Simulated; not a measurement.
Ac10+, 79 electrons, occupied as [Xe] 4f14 5d10 6s1. Method: non-relativistic Kohn-Sham, LDA (Slater exchange, Perdew-Wang correlation), spin-polarised, spherical densities, point nucleus; open shells are filled with parallel spins first (spin-orbit coupling, left out, can overturn this in heavy ions); relativity is left out, which matters for an element this heavy; computed with a radial shooting solver on a logarithmic mesh with Libxc functionals.

Radial electron density D(r) = 4 pi r^2 rho(r):

r (bohr)  D(r) (e/bohr)  spin D(r)
0.00134           9.022    0.00176
0.001787          14.82    0.00289
0.002384          23.72    0.00459
0.003179          36.63    0.00700
0.00424           54.01     0.0101
0.00561           74.28     0.0133
0.007483          95.34     0.0156
0.009981          110.8     0.0151
0.01331           115.2     0.0100
0.01775           109.7    0.00224
0.02368           107.4   0.000167
0.03158           124.3     0.0142
0.04212           154.0     0.0363
0.05618           163.4     0.0305
0.07494           144.8   -0.00321
0.09995           143.4     0.0219
0.1333            158.1     0.0785
0.1778            127.4     0.0132
0.2371            100.5     0.0478
0.3163            115.0      0.139
0.4218            83.02   -0.00120
0.5582            40.09      0.229
0.7444            33.06      0.196
0.9929            22.39     0.0286
1.324             7.536      0.832
1.766             1.627      0.843
2.356            0.2296      0.200
3.142           0.01075     0.0105

D(r) has 4 maxima, at r = 0.0128, 0.0523, 0.131, 0.319 bohr, and minima at 0.0217, 0.0872, 0.233 bohr, inside which lie 1.91, 11.41, 30.86 electrons.

Run time: the run behind this took 0.35 s of wall time on one thread (processor not recorded).
